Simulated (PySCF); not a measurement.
# Spin-Hamiltonian simulation

Molecule: `c1cc(N)cc(B(F)F)c1`, C6H6BF2N.

Molfile (atoms numbered from 1):
```
C6H6BF2N
     RDKit          3D

 16 16  0  0  0  0  0  0  0  0999 V2000
    2.5863   -0.5358   -0.1776 N   0  0  0  0  0  0  0  0  0  0  0  0
    1.3003   -0.0491   -0.0960 C   0  0  0  0  0  0  0  0  0  0  0  0
    1.0433    1.3326   -0.1636 C   0  0  0  0  0  0  0  0  0  0  0  0
   -0.2585    1.8215   -0.1298 C   0  0  0  0  0  0  0  0  0  0  0  0
   -1.3406    0.9519   -0.0279 C   0  0  0  0  0  0  0  0  0  0  0  0
   -1.1094   -0.4303    0.0445 C   0  0  0  0  0  0  0  0  0  0  0  0
   -2.2955   -1.4121    0.1798 B   0  0  0  0  0  0  0  0  0  0  0  0
   -2.1138   -2.7175    0.3044 F   0  0  0  0  0  0  0  0  0  0  0  0
   -3.5481   -0.9883    0.1827 F   0  0  0  0  0  0  0  0  0  0  0  0
    0.2024   -0.9168    0.0113 C   0  0  0  0  0  0  0  0  0  0  0  0
    3.3351    0.1030    0.0521 H   0  0  0  0  0  0  0  0  0  0  0  0
    2.7390   -1.4790    0.1526 H   0  0  0  0  0  0  0  0  0  0  0  0
    1.8835    2.0279   -0.2476 H   0  0  0  0  0  0  0  0  0  0  0  0
   -0.4249    2.9002   -0.1834 H   0  0  0  0  0  0  0  0  0  0  0  0
   -2.3622    1.3364   -0.0020 H   0  0  0  0  0  0  0  0  0  0  0  0
    0.3765   -1.9953    0.0668 H   0  0  0  0  0  0  0  0  0  0  0  0
  1  2  1  0
  2  3  2  0
  3  4  1  0
  4  5  2  0
  5  6  1  0
  6  7  1  0
  7  8  1  0
  7  9  1  0
  6 10  2  0
 10  2  1  0
  1 11  1  0
  1 12  1  0
  3 13  1  0
  4 14  1  0
  5 15  1  0
 10 16  1  0
M  END
```

PySCF calculation with couplings computed with B3LYP/pcJ-1 (spin–dipole term only in couplings to heteroatoms), PBE0-D3(BJ)/def2-SVP structure and shieldings: GIAO B97-2/pcSseg-1; no solvent, averaged over atoms made equivalent by symmetry, fast rotation or ring inversion, non-relativistic Hamiltonian, one conformer.

Referencing at the same level of theory: ¹H (σ = 31.38 ppm) against TMS.

Shifts (ppm): F8/F9 -94.3, H13 6.68, H14 7.25, H15 7.30, H16 7.06.
Couplings (Hz): F8–F9: -202.3; F8–H13, F9–H13: -0.3; F8–H14, F9–H14: 0.8; F8–H15, F9–H15: -0.1; H13–H14: 8.9; H13–H15: 0.7; H13–H16: 2.6; H14–H15: 8.2; H14–H16: 0.5; H15–H16: 0.8.

The 6-spin Hamiltonian (Zeeman plus full scalar coupling among like nuclei) was diagonalised exactly; lines are Lorentzian, 1.0 Hz wide, and the maxima above 3 % are listed with the tallest set to 100.

(1) Give the ¹H peak list of this spin system at 250 MHz.

(2) And at 800 MHz?

(3) Among coupled protons with different shifts, which pair is furthest from first order, and how does the field change that?

Results:

(1) 
δ in ppm (height): 7.320 (29), 7.318 (27), 7.293 (85), 7.290 (100), 7.288 (96), 7.285 (86), 7.279 (76), 7.246 (69), 7.245 (69), 7.212 (24), 7.065 (92), 7.055 (95), 6.704 (38), 6.698 (40), 6.694 (42), 6.688 (34), 6.671 (36), 6.665 (38), 6.661 (38), 6.655 (32)

(2) 
δ in ppm (height): 7.306 (67), 7.295 (100), 7.260 (45), 7.260 (45), 7.250 (71), 7.239 (31), 7.062 (89), 7.058 (90), 6.687 (45), 6.684 (45), 6.676 (44), 6.673 (43)

(3) H14 and H15: Δν/J is about 1.5 at 250 MHz (strongly coupled) and 4.9 at 800 MHz (intermediate, with clear roofing). J in Hz doesn't depend on the field, while Δν in Hz grows in proportion to it.

OH/NH shifts are gas-phase values; hydrogen bonding in solution moves them, usually downfield. Unscaled 3J(H,H) at this level run about 10 % above measured values.

Wall-clock times with 16 atoms in the input: B97-2/pcSseg-1 NMR shielding, 54 s; B3LYP/pcJ-1 indirect spin-spin coupling, 3.4 min. They ran on one thread of Arm Neoverse N1. This isn't a like-for-like benchmark. The hosts were shared with other jobs, which can slow a run.
